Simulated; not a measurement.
Nudged elastic band run: H$_{9}$C$_{20}$Cl$_{3}$

The input (input.yaml):

```yaml
crystal:
  lattice:
    - [5.048742, 0.0, 0.0]
    - [0.0, 5.048742, 0.0]
    - [0.0, 0.0, 17.800934]
  atoms:
    - { symbol: H, position: [0.4277868, 0.0, 0.0561768] }
    - { symbol: H, position: [0.0722132, 0.0, 0.0561768] }
    - { symbol: H, position: [0.9277868, 0.0, 0.0561768] }
    - { symbol: H, position: [0.5722132, 0.0, 0.0561768] }
    - { symbol: H, position: [0.4277868, 0.5, 0.0561768] }
    - { symbol: H, position: [0.0722132, 0.5, 0.0561768] }
    - { symbol: H, position: [0.9277868, 0.5, 0.0561768] }
    - { symbol: H, position: [0.5722132, 0.5, 0.0561768] }
    - { symbol: C, position: [0.25, 0.0, 0.0918323] }
    - { symbol: C, position: [0.75, 0.0, 0.0918323] }
    - { symbol: C, position: [0.25, 0.5, 0.0918323] }
    - { symbol: C, position: [0.75, 0.5, 0.0918323] }
    - { symbol: C, position: [0.25, 0.25, 0.1419701] }
    - { symbol: C, position: [0.75, 0.25, 0.1419701] }
    - { symbol: C, position: [0.25, 0.75, 0.1419701] }
    - { symbol: C, position: [0.75, 0.75, 0.1419701] }
    - { symbol: C, position: [-0.00542805, 0.24687715, 0.18763354] }
    - { symbol: C, position: [0.50543947, 0.25303349, 0.18762751] }
    - { symbol: C, position: [-0.0002893, 0.74801661, 0.19655329] }
    - { symbol: C, position: [0.50028362, 0.75205969, 0.19656205] }
    - { symbol: C, position: [-0.00389312, 0.01171434, 0.24530102] }
    - { symbol: C, position: [0.50003977, 0.01946466, 0.24189915] }
    - { symbol: C, position: [9.36e-06, 0.48056859, 0.24187949] }
    - { symbol: C, position: [0.50378694, 0.48838934, 0.24530955] }
    - { symbol: C, position: [0.24960504, 0.11304947, 0.28026693] }
    - { symbol: C, position: [0.74016013, 0.08935182, 0.28986459] }
    - { symbol: C, position: [0.25042874, 0.38706243, 0.28033434] }
    - { symbol: C, position: [0.7594731, 0.41017926, 0.2896744] }
    - { symbol: Cl, position: [0.65106964, -0.00145576, 0.38273529] }
    - { symbol: Cl, position: [0.35135956, 0.53596981, 0.51951985] }
    - { symbol: Cl, position: [0.85461075, 0.50072685, 0.38255512] }
    - { symbol: H, position: [0.51493381, 0.49180126, 0.46366966] }
basis:
  ecutwfc: 420.0
kpoints:
  mp_grid: { grid: [2, 2, 1] }
hamiltonian:
  xc: pbesol
  pseudopotentials: { kind: paw, paw: { folder: soft_1 } }
scf:
  occupations: { method: fermi_dirac, width: 0.02 }
  lower_state_search: "off"
neb:
  images: 7
  f_tol: 0.03
  initial_path: idpp
  max_iterations: 29
  constraints: [{ sites: [0, 1, 2, 3, 4, 5, 6, 7, 8, 9, 10, 11, 12, 13, 14, 15] }]
  final_atoms:
    - { symbol: H, position: [0.42778688, 0.0, 0.05617683] }
    - { symbol: H, position: [0.07221316, 0.0, 0.05617683] }
    - { symbol: H, position: [0.92778692, 0.0, 0.05617683] }
    - { symbol: H, position: [0.5722132, 0.0, 0.05617683] }
    - { symbol: H, position: [0.42778688, 0.50000004, 0.05617683] }
    - { symbol: H, position: [0.07221316, 0.50000004, 0.05617683] }
    - { symbol: H, position: [0.92778692, 0.50000004, 0.05617683] }
    - { symbol: H, position: [0.5722132, 0.50000004, 0.05617683] }
    - { symbol: C, position: [0.25000002, 0.0, 0.09183226] }
    - { symbol: C, position: [0.75000006, 0.0, 0.09183226] }
    - { symbol: C, position: [0.25000002, 0.50000004, 0.09183226] }
    - { symbol: C, position: [0.75000006, 0.50000004, 0.09183226] }
    - { symbol: C, position: [0.25000002, 0.25000002, 0.14197008] }
    - { symbol: C, position: [0.75000006, 0.25000002, 0.14197008] }
    - { symbol: C, position: [0.25000002, 0.75000006, 0.14197008] }
    - { symbol: C, position: [0.75000006, 0.75000006, 0.14197008] }
    - { symbol: C, position: [-0.00544239, 0.25304234, 0.18762778] }
    - { symbol: C, position: [0.50541419, 0.24689485, 0.18762954] }
    - { symbol: C, position: [-0.00026823, 0.75204079, 0.19655843] }
    - { symbol: C, position: [0.50028553, 0.7480153, 0.1965537] }
    - { symbol: C, position: [9.3e-07, 0.0194183, 0.24191905] }
    - { symbol: C, position: [0.50391501, 0.01168879, 0.2453154] }
    - { symbol: C, position: [-0.00374552, 0.488353, 0.24528839] }
    - { symbol: C, position: [0.49997455, 0.48057359, 0.2418626] }
    - { symbol: C, position: [0.25043192, 0.11311817, 0.28025027] }
    - { symbol: C, position: [0.75984959, 0.08938132, 0.28986641] }
    - { symbol: C, position: [0.24960304, 0.38706105, 0.28034165] }
    - { symbol: C, position: [0.74056369, 0.41026562, 0.28964457] }
    - { symbol: Cl, position: [0.84887794, -0.00088953, 0.38276558] }
    - { symbol: Cl, position: [0.14898926, 0.53556532, 0.5192264] }
    - { symbol: Cl, position: [0.64593097, 0.50124143, 0.38241933] }
    - { symbol: H, position: [0.98498339, 0.49146027, 0.46350353] }
  order_check: true
```

Run as:

```bash
$ dft run input.yaml --threads 1 --pin off --max-ram 3072MiB --backend cpu --events-out ev --progress --plain --runs-dir out
```

Output, in part (warnings, iteration lines):

```
NEB end point (image 0): max|allowed force component| = 1.220e-2 eV/Å (the criterion of neb.relax_end_points is 1.000e-2)
NEB iter   1: max|band force component| = 2.693e0 eV/Å  barrier→ = 3.8354 eV  barrier← = 3.8354 eV  Δτ_max = 0.2000 Å  (117 SCF iters)
NEB iter   2: max|band force component| = 2.394e0 eV/Å  barrier→ = 3.6588 eV  barrier← = 3.6588 eV  Δτ_max = 0.2000 Å  (63 SCF iters)
NEB iter   3: max|band force component| = 5.927e0 eV/Å  barrier→ = 3.6211 eV  barrier← = 3.6211 eV  Δτ_max = 0.1026 Å  (73 SCF iters)
NEB iter   4: max|band force component| = 1.513e0 eV/Å  barrier→ = 3.6040 eV  barrier← = 3.6040 eV  Δτ_max = 0.1218 Å  (68 SCF iters)
NEB iter   5: max|band force component| = 1.427e0 eV/Å  barrier→ = 3.5878 eV  barrier← = 3.5878 eV  Δτ_max = 0.0898 Å  (62 SCF iters)
NEB iter   6: max|band force component| = 9.122e-1 eV/Å  barrier→ = 3.5511 eV  barrier← = 3.5511 eV  Δτ_max = 0.0998 Å  (59 SCF iters)
NEB iter   7: max|band force component| = 4.746e-1 eV/Å  barrier→ = 3.5377 eV  barrier← = 3.5377 eV  CI = image 4  Δτ_max = 0.0854 Å  (56 SCF iters)
NEB iter   8: max|band force component| = 2.751e-1 eV/Å  barrier→ = 3.5168 eV  barrier← = 3.5168 eV  CI = image 4  Δτ_max = 0.0659 Å  (57 SCF iters)
[... lines left out ...]
Error: NEB band did not converge after 29 iterations: max|band force component| = 3.15e-1 eV/Å (threshold 3.0e-2); raise `neb.max_iterations` in a new run, which can start from the last band evaluated (`neb.initial_path`, with `crystal.atoms` and `neb.final_atoms` set to its first and last images), …
```

The run ended unconverged. The band didn't meet its force threshold, so its energies are provisional: the largest band force was still 0.31 eV/Å, and over the last iterations the top moved between 2.48 and 2.55 eV. Limits of this set-up: coarse k mesh, thin slab, slab without dipole correction, PAW files made for another functional.

Final band:

| image | path coordinate (Å) | energy (eV) |
| --- | --- | --- |
| 0 | 0.00 | 0.00 |
| 1 | 1.28 | 0.02 |
| 2 | 2.56 | 0.08 |
| 3 | 3.85 | 1.41 |
| 4 | 5.13 | 2.48 |
| 5 | 6.40 | 1.45 |
| 6 | 7.68 | 0.08 |
| 7 | 8.95 | 0.02 |
| 8 | 10.23 | 0.00 |

Time of the run: 33 min on 1 thread of Arm Neoverse V1, with other jobs on the host, peak memory 1.1 GiB.
